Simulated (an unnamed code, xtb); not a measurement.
One start relaxed at several levels (xtb for GFN2-xTB, else the unnamed code in def2-TZVP; correlated levels with the program's default frozen cores; the unnamed code runs restricted): S2Zn2, start arrangement: centred triangle, atoms in the order Zn-S-Zn-S.

```xyz
4

Zn     0.0000     0.0000     0.0000
S     -0.1237     1.7246    -1.5830
Zn    -1.8659    -0.5125     1.3232
S      1.9896    -1.2120     0.2598
```
Charge 0, spin multiplicity 1.

MP2 started from a stationary point reached with B3LYP (VWN5)-D3(BJ)/def2-TZVP. Bonds are judged by distance (1.2 times the sum of covalent radii, 1.32 for bridging hydrogen, 1.5 where pieces are held stiffly; atoms across a flat four-ring of two O, N, S or halogen bridges, and doubly bridged s-block atoms, are not joined).

```json
[
 {"level": "GFN2-xTB", "first stationary point": "minimum", "lowering from it (kcal/mol)": "0.0", "final structure": "planar, 4 bonds (2 S with 2 neighbours, 2 Zn with 2 neighbours)", "point group": "D2h", "S–S bonds (Å)": "-", "S–Zn bonds (Å)": "2.287", "Zn–Zn bonds (Å)": "-", "lowest mode (cm⁻¹)": "86", "rough cost (core-s, shared machine)": "-"},
 {"level": "B3LYP (VWN5)-D3(BJ)", "first stationary point": "minimum", "lowering from it (kcal/mol)": "0.0", "final structure": "planar, 4 bonds (2 S with 2 neighbours, 1 Zn with 1 neighbour, 1 Zn with 3 neighbours)", "point group": "C2v", "S–S bonds (Å)": "2.282", "S–Zn bonds (Å)": "2.204", "Zn–Zn bonds (Å)": "2.488", "lowest mode (cm⁻¹)": "30", "rough cost (core-s, shared machine)": "100"},
 {"level": "MP2", "first stationary point": "minimum", "lowering from it (kcal/mol)": "0.0", "final structure": "planar, 4 bonds (2 S with 2 neighbours, 1 Zn with 1 neighbour, 1 Zn with 3 neighbours)", "point group": "C2v", "S–S bonds (Å)": "___", "S–Zn bonds (Å)": "___", "Zn–Zn bonds (Å)": "___", "lowest mode (cm⁻¹)": "37", "rough cost (core-s, shared machine)": "200 (from a pre-relaxed start)"}
]
```

**Question.** Estimate the withheld MP2 entries.

**Answer.** 
- MP2, S–S bonds (Å): 2.244
- MP2, S–Zn bonds (Å): 2.177
- MP2, Zn–Zn bonds (Å): 2.445

The multiplicity was held at 1; other spin states were not compared, and one may lie lower.
GFN2-xTB: Another start of this set ends 2.60 kcal/mol lower at this level (planar, 4 bonds (2 S with 2 neighbours, 2 Zn with 2 neighbours); C2v).
B3LYP (VWN5)-D3(BJ): Another start of this set ends 45.3 kcal/mol lower at this level (planar, 4 bonds (2 S with 2 neighbours, 2 Zn with 2 neighbours); D2h).
MP2: Another start of this set ends 56.0 kcal/mol lower at this level (planar, 4 bonds (2 S with 2 neighbours, 2 Zn with 2 neighbours); D2h).
MP2: Frozen core orbitals: 20, fewer than the noble-gas cores hold.
